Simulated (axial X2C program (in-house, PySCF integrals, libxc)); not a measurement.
**Working with the constants of AtBr⁻**

A bond curve at the PBE0 level, with spin–orbit coupling, was computed with an in-house relativistic program for diatomic molecules (basis At dyall-av2z [11s13p10d5f], Br dyall-av2z [8s9p6d] (cores contracted in-house)) for the state Ω = 1/2 (⟨Sz⟩ = 0.36, ⟨Lz⟩ = 0.14 at PBE0). Its fit gives Re = 3.2194 Å, ωe = 96.0 cm⁻¹, ωexe = 0.511 cm⁻¹ and αe = 1.610e-04 cm⁻¹; the masses are 209.9871 and 78.9183 u. Two-component means X2C with spin–orbit coupling and atomic mean-field Coulomb and Gaunt terms.

Question: Find the reduced mass, Be and the force constant.

Answer: From the PBE0 values: μ = 57.3607 u. Be = 16.8576/(μ Re²) = 0.02836 cm⁻¹. k = 5.8918×10⁻⁷ μ ωe² = 0.311 mdyn/Å.

Question: Estimate De from a Morse curve and compare with the computed well depth of 0.809 eV to At + Br-.

Answer: De(Morse) = ωe²/(4ωexe) = 0.559 eV against 0.809 eV computed, a ratio of 0.69. The extrapolation falls short: long-range attraction (ionic or ion–induced dipole) or a change of character along the curve can cause this.

Question: Where do the fundamental and the first overtone lie?

Answer: ν(1←0) = ωe − 2ωexe = 95.0 cm⁻¹; ν(2←0) = 2ωe − 6ωexe = 188.9 cm⁻¹.

Question: Estimate the centrifugal constant by the Kratzer relation.

Answer: D = 4Be³/ωe² = 9.89e-09 cm⁻¹.

Question: A Morse curve ties αe to the other constants (Pekeris). How well does that hold?

Answer: αe(Morse) = 6Be²/ωe × (√(ωexe/Be) − 1) = 1.631e-04 cm⁻¹; the PBE0 curve gives 1.610e-04 cm⁻¹, a ratio of 1.01.

The state is a single determinant with fixed occupations, the lowest that a limited PBE0 search found. De is counted from the lowest determinant-based energies of the atoms at the same level, without counterpoise correction. Density functionals use the spin component along the axis (collinear). The functionals have no current-density term, which raises determinants with orbital currents, atoms included.

Time and hardware: the run behind this (2 atoms in its input) needed 20 s on one thread of Arm Neoverse N1. The host was shared, so the time is rough.
